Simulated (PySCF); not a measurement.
Lowest empty level (eV) of eight halogen compounds: PBE beside ωB97X, computed with PySCF for isolated molecules in the bases named; differences from unrounded values. The eight are the first of their class met in an unordered collection, after screening for sound electronic states; none was chosen by its value. Each molecule has one DFT geometry for both levels.

```json
[
 {"molecule": "2-chlorobuta-1,3-diene (C4H5Cl), SMILES C=CC(=C)Cl", "basis": "def2-TZVP", "ωB97X": "0.81"},
 {"molecule": "C4H3Cl2F, SMILES F[C@@H](Cl)C=C=CCl", "basis": "def2-TZVP", "ωB97X": "0.69"},
 {"molecule": "C4H6ClF, SMILES C=CC[C@H](F)Cl", "basis": "def2-TZVP", "ωB97X": "1.81"},
 {"molecule": "(3Z)-4-fluoropenta-1,3-diene (C₅H₇F), SMILES C=C/C=C(/C)F", "basis": "def2-TZVP", "ωB97X": "1.42"},
 {"molecule": "C₄H₆ClF, SMILES C[C@]1(F)C[C@H]1Cl", "basis": "def2-TZVP", "ωB97X": "2.84"},
 {"molecule": "C5H5F, SMILES C=C=CC(F)=C", "basis": "def2-TZVP", "ωB97X": "1.07"},
 {"molecule": "selenium hexafluoride (F6Se), SMILES F[Se](F)(F)(F)(F)F", "basis": "def2-TZVP", "ωB97X": "-1.83"},
 {"molecule": "C4H3ClF2, SMILES CC(F)=C=C(F)Cl", "basis": "def2-TZVP", "ωB97X": "1.33"}
]
```

Question: Estimate the PBE values and say how PBE differs from ωB97X over the set. (An estimate is asked for; the answer gives what the named calculation found.)

Answer: 
```tsv
molecule	PBE	difference
2-chlorobuta-1,3-diene (C4H5Cl), SMILES C=CC(=C)Cl	-2.21	-3.02
C4H3Cl2F, SMILES F[C@@H](Cl)C=C=CCl	-2.46	-3.16
C4H6ClF, SMILES C=CC[C@H](F)Cl	-1.42	-3.23
(3Z)-4-fluoropenta-1,3-diene (C₅H₇F), SMILES C=C/C=C(/C)F	-1.59	-3.01
C₄H₆ClF, SMILES C[C@]1(F)C[C@H]1Cl	-0.61	-3.45
C5H5F, SMILES C=C=CC(F)=C	-1.92	-2.99
selenium hexafluoride (F6Se), SMILES F[Se](F)(F)(F)(F)F	-5.18	-3.35
C4H3ClF2, SMILES CC(F)=C=C(F)Cl	-1.83	-3.16
```
PBE lies below ωB97X in 8 and above it in 0 of the eight; the mean signed difference is -3.17 and the largest -3.45 eV.
